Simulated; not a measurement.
Program: an electronic-structure code. Geometries: PBE0-D4/def2-TZVP. ΔE: electronic, gas phase. CCSD(T)/CBS adds triple-zeta CCSD(T) − MP2 to the extrapolated MP2 energy (def2 sets, frozen cores). This one scheme is used for every species. Double bonds are as drawn, so ΔE can hold a change between cis and trans. Functionals use def2-TZVPP. For Ge outer-core shells are correlated without core-valence functions, which leaves a few kJ/mol of doubt a bond. Scalar relativity is left out up to krypton. Each species was taken in one conformer, which may not be the lowest.

`[F][GeH2][SiH3]` + `CB/C=C/O` → `C[SiH2][GeH2][F]` + `B/C=C/O`  (redistribution)

```tsv
level	ΔE (kcal/mol)
PBE-D4	-1.7
PBE0-D4	-1.8
B2PLYP	-2.0
MP2/def2-TZVPP	-2.4
```

(1) What does CCSD(T)/CBS give? (An estimate is asked.)

Largest T1 diagnostic among the species: 0.013.

Answers

(1) The calculation gave: -1.9 kcal/mol. The listed levels differ from it by 0.2, 0.1, -0.1, -0.5 kcal/mol.

CCSD(T)/CBS has its own doubt, a few kJ/mol and more with outer-core shells, so smaller differences from it don't rank the levels.

Wall times of runs on species here (8 to 12 atoms): PBE-D4/def2-TZVPP single point (4 runs), 1.4 to 2.3 s each; PBE0-D4/def2-TZVP vibrational analysis (3 runs), 72 s to 2.4 min each. They ran on 2 to 4 threads of various AMD EPYC, Arm Neoverse and Intel Xeon processors (where recorded). Some hosts were shared with other jobs. The program was a development build.
